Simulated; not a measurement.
Reactions of H8N2Si2, SMILES `N[SiH2][SiH2]N`.

Calculated with an electronic-structure code (gas phase, PBE0-D4/def2-TZVP geometries, no zero-point term in ΔE). CBS: MP2 limit from def2 TZ/QZ plus the TZ coupled-cluster correction, frozen cores. This one scheme is used for every species. DFT in def2-TZVPP. B3LYP here is the variant with VWN-RPA as its local correlation; programs differ in this. def2 core potentials past Kr. For Ga, Ge, In outer-core shells are correlated without core-valence functions, which leaves a few kJ/mol of doubt a bond. Scalar relativity is left out up to krypton. Each species was taken in one conformer, which may not be the lowest.

| reaction | MP2/CBS(def2) (kcal/mol) | PBE0-D4 (kcal/mol) | B3LYP-D4 (kcal/mol) | r2SCAN-D4 (kcal/mol) |
| --- | --- | --- | --- | --- |
| `N[SiH2][SiH2]N` + `[NH2][GeH2][CH]=O` → `N[SiH2]C=O` + `N[SiH2][GeH2][NH2]` | -6.5 | -5.4 | -5.8 | -6.0 |
| `N[SiH2][SiH2]N` + `[F][Ga]([F])[SiH3]` → `N[SiH2][Ga]([F])[SiH3]` + `N[SiH2]F` | -19.2 | -17.7 | -18.9 | -18.1 |
| `N[SiH2][SiH2]N` + `CC(F)[SiH3]` → `N[SiH2][SiH3]` + `CC(F)[SiH2]N` | -2.5 | -2.5 | -2.4 | -2.7 |
| `N[SiH2][SiH2]N` + `CN[SiH2][AlH2]` → `CN[SiH2][SiH2]N` + `N[SiH2][AlH2]` | -1.0 | -1.1 | -1.1 | -0.7 |
| `N[SiH2][SiH2]N` + `N[SiH](O)O` → `N[SiH2]O[SiH](N)O` + `N[SiH3]` | -35.0 | -29.8 | -33.5 | -32.7 |
| `N[SiH2][SiH2]N` + `C=[N][InH2]` → `N[SiH2][InH2]` + `C=N[SiH2]N` | -20.0 | -19.3 | -19.5 | -19.3 |
| `N[SiH2][SiH2]N` + `C1N[SiH2]1` → `N[SiH2]N1C[SiH2]1` + `N[SiH3]` | -25.2 | -19.2 | -22.5 | -21.1 |
| `N[SiH2][SiH2]N` + `B[SiH](F)OC` → `B[SiH](F)[SiH2]N` + `CO[SiH2]N` | -0.7 | -1.8 | -1.5 | -2.5 |
| `N[SiH2][SiH2]N` + `O[Si]([SiH3])(Cl)Cl` → `N[SiH2][SiH2]Cl` + `N[Si](O)([SiH3])Cl` | -3.1 | -3.2 | -3.2 | -3.3 |
| `N[SiH2][SiH2]N` + `CS[SiH2]O[SiH3]` → `CS[SiH2][SiH2]N` + `N[SiH2]O[SiH3]` | -4.8 | -4.5 | -4.3 | -4.6 |

Question: Give the CCSD(T)/CBS values in the same order. (An estimate is asked.)

Answer: the program gave: -6.1, -19.2, -2.6, -1.0, -33.5, -19.1, -22.9, -0.8, -3.4, -4.5 kcal/mol.

Largest T1 diagnostic: 0.015, for `C=[N][InH2]`.

Wall-clock times of runs on species here (7 to 15 atoms): PBE0-D4/def2-TZVPP single point (30 runs), 0.6 to 12 s each on 2 to 4 threads, plus one NVIDIA H100 GPU for 4 of the runs; B3LYP-D4/def2-TZVPP single point (30 runs), 0.85 to 15 s each on 2 to 4 threads, plus one NVIDIA H100 GPU for 4 of the runs; PBE0-D4/def2-TZVP relaxation (30 runs), 4 s to 3.6 min each on 2 to 4 threads, plus one NVIDIA H100 GPU for 5 of the runs; PBE0-D4/def2-TZVP vibrational analysis (18 runs), 15 s to 3.4 min each on 2 to 4 threads. They ran on various AMD EPYC, Arm Neoverse and Intel Xeon processors (where recorded). Some hosts and some GPUs were shared, and the program was a development build.
